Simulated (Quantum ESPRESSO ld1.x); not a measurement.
The numbers below are computed, except where a source is named.
Species: Fm XII. Configuration: [Hg] 5f6 6p2 6d1 (not the ground configuration). Code: ld1.x of Quantum ESPRESSO 7.5. Model: scalar-relativistic Kohn-Sham, LDA (Slater exchange, VWN5 correlation), spin-polarised, spherical densities, point nucleus; open shells are filled with parallel spins first.

Normalised radial functions P(r) = r R(r), r in bohr:

r,6s down,6d up
0.0005796,0.0761,0.0000
0.0006694,0.0830,0.0000
0.0007793,0.0907,0.0000
0.0009,0.0985,0.0000
0.001039,0.1066,0.0000
0.0012,0.1151,0.0000
0.001386,0.1237,0.0001
0.001601,0.1325,0.0001
0.001864,0.1416,0.0001
0.002152,0.1499,0.0002
0.002486,0.1574,0.0002
0.002871,0.1639,0.0003
0.003315,0.1689,0.0005
0.003829,0.1716,0.0007
0.004457,0.1715,0.0011
0.005148,0.1675,0.0016
0.005945,0.1591,0.0023
0.006866,0.1452,0.0033
0.007929,0.1251,0.0047
0.009158,0.0980,0.0067
0.01066,0.0615,0.0098
0.01231,0.0194,0.0139
0.01422,-0.0289,0.0196
0.01642,-0.0816,0.0274
0.01896,-0.1355,0.0379
0.02208,-0.1882,0.0527
0.0255,-0.2279,0.0709
0.02945,-0.2499,0.0938
0.03401,-0.2468,0.1216
0.03927,-0.2120,0.1540
0.04536,-0.1425,0.1896
0.0528,-0.0342,0.2272
0.06098,0.0901,0.2580
0.07043,0.2151,0.2772
0.08134,0.3128,0.2764
0.09393,0.3524,0.2471
0.1085,0.3092,0.1831
0.1263,0.1655,0.0764
0.1459,-0.0424,-0.0535
0.1684,-0.2679,-0.1926
0.1945,-0.4379,-0.3123
0.2247,-0.4801,-0.3786
0.2615,-0.3418,-0.3587
0.302,-0.0564,-0.2409
0.3488,0.2943,-0.0398
0.4029,0.5837,0.2031
0.4653,0.6883,0.4246
0.5373,0.5409,0.5555
0.6255,0.1389,0.5374
0.7224,-0.3592,0.3559
0.8343,-0.8174,0.0451
0.9635,-1.1072,-0.3269
1.113,-1.1703,-0.6727
1.285,-1.0310,-0.9103
1.496,-0.7564,-0.9880
1.728,-0.4781,-0.8965
1.995,-0.2549,-0.6939
2.304,-0.1127,-0.4562
2.661,-0.0404,-0.2517
3.074,-0.0114,-0.1145
3.578,-0.0022,-0.0394
4.132,-0.0004,-0.0111
4.772,0.0000,-0.0024

6s down: eigenvalue -228.85 eV, 5 radial nodes at r = 0.0131, 0.0550, 0.142, 0.309, 0.652 bohr, <r> = 1.12 bohr, 90 % of the charge inside 1.57 bohr. 6d up: eigenvalue -139.96 eV, 3 radial nodes at r = 0.138, 0.357, 0.850 bohr, <r> = 1.54 bohr, 90 % of the charge inside 2.15 bohr.

Time and hardware: the calculation behind this took 1 s of wall time on one thread (processor not recorded).
